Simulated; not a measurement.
C₂H₆ClInO₂, SMILES `C[O][In]([Cl])[O]C`. Charge 0, multiplicity 1. In: def2 effective core potential.

```xyz
12

C     1.6929   -0.6969    1.9267
O     1.8316   -1.0597    0.5704
In    0.5137   -0.5009   -0.7697
Cl    0.7512   -1.1168   -2.9803
O    -1.0564    0.5589   -0.2367
C    -1.9857    1.0511   -1.1740
H     2.5406   -1.1233    2.4715
H     0.7727   -1.0877    2.3773
H     1.7081    0.3891    2.0779
H    -1.6958    2.0441   -1.5382
H    -2.1152    0.3987   -2.0463
H    -2.9576    1.1434   -0.6785
```

(1) List the harmonic frequencies (cm⁻¹, unscaled) at PBE0-D4/def2-TZVP. (An estimate is asked.)

(2) Is this a minimum?

(3) Give the ideal-gas thermochemistry at 298.15 K and 1 bar (rigid rotor, harmonic oscillator; point group C1, symmetry number 1).

(4) And at 400, 500, 600, 800 and 1000 K?

Answers

(1) Computed: 22, 32, 58, 64, 76, 104, 147, 209, 247, 368, 536, 567, 1100, 1110, 1172, 1173, 1188, 1192, 1476, 1478, 1489, 1491, 1494, 1497, 2999, 3002, 3059, 3060, 3080, 3087.

(2) Yes, all 30 modes are real.

(3) Zero-point energy 218.8 kJ/mol; H(298) − E = 248.3 kJ/mol; entropy 454.3 J/(mol·K), of which translation 175.7, rotation 122.3, vibration 156.4; G(298) − E = 112.8 kJ/mol. Modes under 100 cm⁻¹ are hindered rotations or soft bends, so the harmonic entropy is rough.

(4) 
```
T (K)  H − E (kJ/mol)  S (J/mol/K)  G − E (kJ/mol)
  400           262.4        494.8            64.4
  500           277.9        529.4            13.2
  600           295.0        560.5           -41.3
  800           332.9        615.0          -159.0
 1000           375.0        661.8          -286.8
```

Wall times of runs on this molecule (12 atoms): PBE0-D4/def2-TZVP relaxation, 3.8 min; PBE0-D4/def2-TZVP vibrational analysis, 4.1 min. They ran on 4 threads of Arm Neoverse V2. The hosts were shared with other jobs. The program was a development build.
